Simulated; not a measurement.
Neutral manganese, configuration [Ar] 3d(up 3.5, down 1.5) 4s2 (fractional occupations, a model configuration).

Method: scalar-relativistic Kohn-Sham, PBE, spin-polarised, spherical densities, finite nucleus; Fermi nuclear charge, rms radius 3.7057 fm; computed with a radial shooting solver on a logarithmic mesh with Libxc functionals.

Energy parts (hartree):
| part | energy |
|---|---|
| total | -1158.32507 |
| kinetic | 1171.10487 |
| electron-nucleus | -2765.13379 |
| Hartree | 487.66630 |
| exchange-correlation | -51.96245 |

Orbitals (lengths in bohr, moments of r in powers of bohr; r(90%) holds 90 % of the orbital's charge):
| orbital | occ. | eigenvalue (hartree) | <r^4> | r(90%) |
|---|---|---|---|---|
| 1s up | 1 | -236.2740 | 0.00006401 | 0.109 |
| 1s down | 1 | -236.2741 | 0.00006401 | 0.109 |
| 2s up | 1 | -27.34815 | 0.01490 | 0.434 |
| 2s down | 1 | -27.31704 | 0.01485 | 0.433 |
| 2p up | 3 | -23.16406 | 0.01153 | 0.405 |
| 2p down | 3 | -23.14040 | 0.01148 | 0.405 |
| 3s up | 1 | -3.18818 | 1.135 | 1.27 |
| 3s down | 1 | -3.11201 | 1.146 | 1.28 |
| 3p up | 3 | -2.03791 | 1.633 | 1.39 |
| 3p down | 3 | -1.96331 | 1.666 | 1.40 |
| 3d up | 3.5 | -0.27708 | 11.00 | 2.11 |
| 3d down | 1.5 | -0.21174 | 15.22 | 2.26 |
| 4s up | 1 | -0.19452 | 202.2 | 4.65 |
| 4s down | 1 | -0.17972 | 233.0 | 4.82 |

The highest occupied level is 4s down at -4.891 eV. The electron density at the nucleus is 1.327e+04 e/bohr^3 (large components only). The spin density at the nucleus is 0.0437 e/bohr^3 (1s -0.0039, 2s -0.8932, 3s 0.3997, 4s 0.5411).

Timing: the run behind this took 0.24 s of wall time on one thread (processor not recorded).
